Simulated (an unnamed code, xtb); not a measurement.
# C3H11GeN: which of two isomers lies lower

We compare X, `C[NH][GeH]([CH3])[CH3]`, a singlet, with Y, `CC[CH2][GeH2][NH2]`, a singlet. Both are isolated molecules in the gas phase, relaxed with PBE0-D3(BJ)/def2-SVP; the shapes shown needn't be the lowest conformers.

X (Å):

```xyz
16

C    -0.8110    0.0971    1.8927
C     0.8184   -3.0925    0.9070
C    -1.0189   -2.5135   -1.6608
Ge   -0.0312   -1.7070   -0.1882
N    -1.2317   -0.6740    0.7490
H    -0.5993   -0.4903    2.8113
H    -1.5673    0.8555    2.1597
H     0.1114    0.6513    1.6508
H    -2.1378   -1.1116    0.8845
H     1.0569   -0.7314   -0.6935
H     0.0683   -3.8115    1.2697
H     1.3209   -2.6473    1.7786
H     1.5713   -3.6419    0.3213
H    -1.7875   -3.2016   -1.2767
H    -0.3434   -3.0872   -2.3122
H    -1.5128   -1.7372   -2.2623
```

Y (Å):

```yaml
atoms:
  - { symbol: C, position_ang: [-2.6863, -0.9947, -0.5460] }
  - { symbol: C, position_ang: [-1.7721, -1.4169, 0.5946] }
  - { symbol: C, position_ang: [-0.3050, -1.5448, 0.1942] }
  - { symbol: Ge, position_ang: [0.5421, 0.1131, -0.4122] }
  - { symbol: N, position_ang: [2.3559, -0.2058, -0.4644] }
  - { symbol: H, position_ang: [-2.6169, -1.6964, -1.3931] }
  - { symbol: H, position_ang: [-2.4263, 0.0055, -0.9298] }
  - { symbol: H, position_ang: [-3.7390, -0.9590, -0.2274] }
  - { symbol: H, position_ang: [-2.1233, -2.3812, 1.0015] }
  - { symbol: H, position_ang: [-1.8658, -0.6937, 1.4239] }
  - { symbol: H, position_ang: [-0.1788, -2.2900, -0.6091] }
  - { symbol: H, position_ang: [0.2974, -1.9075, 1.0444] }
  - { symbol: H, position_ang: [0.1189, 1.2688, 0.5395] }
  - { symbol: H, position_ang: [0.1514, 0.5064, -1.8511] }
  - { symbol: H, position_ang: [2.8966, 0.5336, -0.9058] }
  - { symbol: H, position_ang: [2.7712, -0.3951, 0.4446] }
```

Task: Estimate E(Y) − E(X) at the level CCSD(T)/def2-SVP + ΔMP2/def2-TZVPP.

Result: Too close to call at this level: CCSD(T)/def2-SVP + ΔMP2/def2-TZVPP gives E(Y) − E(X) = +0.95 kcal/mol.

The same difference at several levels:

```
                             level              geometry  E(Y) − E(X) (kcal/mol)  departure from the last row (kcal/mol)  job, with rough time for the two
                          GFN2-xTB              GFN2-xTB                     −6.24                                   −7.19                      optimisation
                         HF/STO-3G              GFN2-xTB                     +8.10                                   +7.16              single point, 0.42 s
                r2SCAN-D4/def2-SVP              GFN2-xTB                     +0.98                                   +0.03               single point, 4.1 s
              PBE0-D3(BJ)/def2-SVP  PBE0-D3(BJ)/def2-SVP                     +0.62                                   −0.33                optimisation, 37 s
                       HF/def2-SVP  PBE0-D3(BJ)/def2-SVP                     +1.28                                   +0.33           part of the CCSD(T) run
                      MP2/def2-SVP  PBE0-D3(BJ)/def2-SVP                     −0.66                                   −1.60           part of the CCSD(T) run
                  CCSD(T)/def2-SVP  PBE0-D3(BJ)/def2-SVP                     −0.87                                   −1.82                      single point
CCSD(T)/def2-SVP + ΔMP2/def2-TZVPP  PBE0-D3(BJ)/def2-SVP                     +0.95                                                        single point, 80 s
```

As drawn, Y has 2 C–C, 1 Ge–H, 1 N–H in place of 1 C–N, 1 C–Ge, 2 C–H.

The largest departure from CCSD(T)/def2-SVP + ΔMP2/def2-TZVPP is that of GFN2-xTB, 7.19 kcal/mol. The last row adds to CCSD(T) the change of the MP2 difference between the two basis sets, here +1.82 kcal/mol.

With thermal terms from frequencies at re-optimised GFN2-xTB minima (ideal gas, soft modes damped towards free rotors, one conformer each, 298.15 K, 1 atm): the zero-point term adds +0.03 kcal/mol; ΔH is +0.36 and ΔG +1.84 kcal/mol.

The correlated steps freeze 13 core orbitals; the filled d shell of Ge is correlated, in a basis made for valence electrons. Run with the unnamed code, xtb 6.7.1; the last row on 4 threads of Arm Neoverse V1 on a shared host.
